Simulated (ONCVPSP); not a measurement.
caesium: ONCV pseudisation with PBEsol, scalar-relativistic reference atom.

| Property | Result |
| --- | --- |
| Element | Cs (Z = 55) |
| Generator | ONCVPSP 4.0.1 |
| Type | optimised norm-conserving Vanderbilt (ONCV) |
| Functional | PBEsol |
| Relativity | scalar-relativistic |
| Frozen core | [Xe] |
| Valence charge | 1 |
| Reference configuration | 6s0.75 6p0.25 |
| Partial waves | 6s: rc 3.30 bohr, ncon 4, nbas 7, qcut 1.7 1/bohr, 2 projectors, debl 1.6 Ha; 6p: rc 3.30 bohr, ncon 4, nbas 8, qcut 2.2 1/bohr, local; d scattering state at 0.09 Ha: rc 4.20 bohr, ncon 3, nbas 6, qcut 2.1 1/bohr, 2 projectors, debl 3.5 Ha |
| Local potential | the p channel |
| Core correction | Teter function fitted to the true core (icmod 2), fcfact 0.25 |

All-electron outer shells of the reference configuration (PBEsol, scalar-relativistic, ld1.x):

| shell | level (eV) | outermost node (bohr) | outermost maximum (bohr) |
| --- | --- | --- | --- |
| 5p | -13.87 | 0.89 | 1.79 |
| 6s | -2.24 | 2.10 | 4.80 |
| 6p | -0.89 | 2.60 | 6.72 |

Question: Does this generation succeed?

Answer: No. ONCVPSP 4.0.1 stopped with "optimize: ERROR ps0norm > uunorm, code will stop": the continuity conditions at rc already need more norm inside rc than the all-electron wave has, so norm conservation cannot be met. It happened in the s channel.

Time and hardware: the ONCVPSP run behind this lasted 0.56 s of wall time on one thread (processor not recorded).
